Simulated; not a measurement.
The numbers below are computed, except where a source is named.
These are the eigenvalues of the occupied orbitals of an atom or ion with whole-number occupations (eV). Code: a radial shooting solver on a logarithmic mesh with Libxc functionals. Model: scalar-relativistic Kohn-Sham, SCAN, spin-polarised, spherical densities, finite nucleus; meta-GGA in the generalised Kohn-Sham scheme; Fermi nuclear charge, rms radius of each element as measured or else 0.836 A^(1/3) + 0.57 fm.

orbital  eigenvalue
1s down   -150279.9
1s up     -150279.9
2s up     -29476.44
2s down   -29476.34
2p up     -23498.35
2p down   -23498.25
3s up     -7840.672
3s down   -7839.569
3p up     -6214.445
3p down   -6213.138
3d up     -5020.603
3d down   -5019.392
4s up     -2260.829
4s down   -2259.932
4p up     -1730.333
4p down   -1729.527
4d up     -1273.171
4d down   -1272.155
4f up     -819.0072
4f down   -817.3939
5s up     -670.2125
5s down   -665.4851
5p up     -497.9533
5p down   -492.3153
5d up     -336.1458
5d down   -330.1902
6s up     -227.0945
6s down   -225.4912
5f up     -182.8178
6p up     -176.3008
6p down   -174.6275

Which element is it, and in what charge state? The configuration may be excited. Open shells, if any, are filled with parallel spins first.

Answer. Z = 102, nobelium, charge +10: No10+ in [Rn] 5f6. The list shows which subshells hold electrons but not how many an open one holds; the 1s level, -5522.7 hartree, gives Z - s = 105.1 by -(Z - s)^2/2, which with screening and relativity narrows Z to a few neighbours, and the depths of the outer levels then fix element, charge and occupations together.

Time and hardware: the calculation behind this took 0.36 s of wall time on one thread (processor not recorded).
